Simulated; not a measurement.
Reactions of `CCOC(=O)CCCCl`.

Computed with an electronic-structure code on PBE0-D4/def2-TZVP structures; ΔE is electronic, products minus reactants. CCSD(T)/CBS is the MP2 limit (def2-TZVPP, def2-QZVPP) plus CCSD(T) − MP2 in def2-TZVPP, frozen cores. This one scheme is used for every species. DFT in def2-TZVPP. def2 core potentials past Kr. For Sn outer-core shells are correlated without core-valence functions, which leaves a few kJ/mol of doubt a bond. One conformer a species, not always the lowest.

| reaction | CCSD/CBS(def2) (kJ/mol) | B2PLYP (kJ/mol) | CCSD(T)/CBS(def2) (kJ/mol) |
| --- | --- | --- | --- |
| `CCOC(=O)CCCCl` + `[F][SnH3]` → `[F][SnH2][CH2]Cl` + `CCOC(=O)CC` | -12 | -11 | -12 |
| `CCOC(=O)CCCCl` + `C=C` → `C=CC(=O)OCC` + `CCCCl` | -5 | -11 | -5 |
| `CCOC(=O)CCCCl` + HCl → `ClCCCCl` + `CCOC=O` | 54 | 47 | 54 |
| `CCOC(=O)CCCCl` + `CCO` → `OCCCCl` + `CCOC(=O)CC` | 4 | 4 | 5 |

Largest T1 diagnostic: 0.014, for `CCOC=O`.

Wall times of runs on species here: PBE0-D4/def2-TZVP vibrational analysis (7 runs), 1.5 s to 3.3 min each. They ran on 2 to 4 threads of various AMD EPYC, Arm Neoverse and Intel Xeon processors (where recorded). Some shared hosts; development build.
